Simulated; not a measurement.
Values are calculated unless marked as measured or tabulated.
All-electron atom: Tm in [Xe] 4f13 6s2.

Code: a radial shooting solver on a logarithmic mesh with Libxc functionals. Model: scalar-relativistic Kohn-Sham, PBEsol, spin-unpolarised, spherical densities, finite nucleus; Fermi nuclear charge, rms radius 5.2256 fm.

Energy parts (hartree):
part                       energy
total                 -13561.7302
kinetic                14736.2097
electron-nucleus      -33334.5930
Hartree                 5317.4831
exchange-correlation    -280.8300

Orbitals (lengths in bohr, moments of r in powers of bohr):
orbital  occ.  eigenvalue (hartree)   <1/r>
1s          2             -2177.478   79.04
2s          2             -367.4044   18.42
2p          6             -324.4877   16.96
3s          2             -82.56436   6.798
3p          6             -69.56448   6.341
3d         10             -53.49197   6.009
4s          2             -16.25298   2.873
4p          6             -11.97973   2.625
4d         10              -6.30209   2.319
4f         13              -0.11557   1.686
5s          2              -1.96272   1.078
5p          6              -0.99011  0.8863
6s          2              -0.14306  0.3165

The highest occupied level is 4f at -3.145 eV. The electron density at the nucleus is 1.001e+06 e/bohr^3 (large components only). For comparison, the ionisation energy in NIST's Atomic Spectra Database is 6.184 eV (measured). In exact Kohn-Sham theory the highest level is minus the ionisation energy, but local and semilocal functionals leave it too shallow, through self-interaction and a potential that decays too fast; potentials with the right tail come closer.

Beside tabulated values, note that spin-unpolarised runs miss the spin-polarisation part of the exchange energy of open shells.

Empty levels of this run are not shown, since the potential may be unsettled where no density lies.

Time and hardware: the run behind this took 0.39 s on one thread (processor not recorded).
